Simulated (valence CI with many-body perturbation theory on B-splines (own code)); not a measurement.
The numbers below are computed, except where a source is named.
Pa¹⁹⁺: what the settings do

Level of theory: configuration interaction combined with many-body perturbation theory (CI+MBPT): four valence electrons over a frozen Dirac-Fock core [Xe] 4f14, radial functions for each j: 6 s, 6 p, 5 d, 5 f, 1 g, with the one-electron correlation potential Σ1 (screened to all orders), the two-electron term Σ2, the three-electron term Σ3, Breit, model QED; selected single and double excitations, second order for the rest, scaled by the run's own slope (own B-spline code, finite nucleus).

No measured spectrum was set against this ion. As an estimate, terms of the open shell hold to 2 to 4 % of their energy, and close levels can change places. Only levels of the ground parity were solved; by the run's estimate the other parity begins above the list, which can be wrong where configurations are misplaced.

The reference run has the lowest level (5d3/2^4) J=0 and an ionisation energy of 461.417 eV. Its largest variational space holds 8962 state functions.

Levels are named by their leading jj configuration (3d3/2^4 stands for four electrons in 3d with j = 3/2), which in mixed levels can hold well under half, so a name can repeat and another be missing. Letters in brackets count levels of one name in rising energy.

| Level | Reference (cm⁻¹) | Shift (cm⁻¹) |
| --- | --- | --- |
| (5d3/2^3 5d5/2) J=1 | 58935 | +42 |
| (5d3/2^3 5d5/2) J=2 | 81128 | +144 |
| (5d3/2^3 5d5/2) J=4 | 81346 | +179 |
| (5d3/2^3 5d5/2) J=3 | 87759 | +166 |
| (5d3/2^2 5d5/2^2) J=0 [a] | 134445 | +15 |
| (5d3/2^2 5d5/2^2) J=2 [a] | 137585 | +139 |
| (5d3/2^2 5d5/2^2) J=4 [a] | 139773 | +143 |
| (5d3/2^2 5d5/2^2) J=3 [a] | 141861 | +150 |
| (5d3/2^2 5d5/2^2) J=5 | 150673 | +99 |
| (5d3/2^2 5d5/2^2) J=1 | 155486 | +77 |
| (5d3/2^2 5d5/2^2) J=6 | 157083 | +50 |
| (5d3/2^2 5d5/2^2) J=3 [b] | 163372 | +205 |

The ionisation energy moves by +0.0034 eV.

Task: Which of these changes was made?
A. scale of Σ1 1 → 0.9
B. scale of Σ2 1 → -1
C. size limit of the variational space 10000 → 3000; second order for the rest on → off; averaging of valence orbitals over low configurations on → off
D. Breit term on → off

Result: C. size limit of the variational space 10000 → 3000; second order for the rest on → off; averaging of valence orbitals over low configurations on → off.

Time and hardware: 5 timed runs behind this took 33 to 38 s of wall time each (median 36 s), on one thread of AMD EPYC 9R45 (Zen 5). The hosts were shared, so the times are rough.
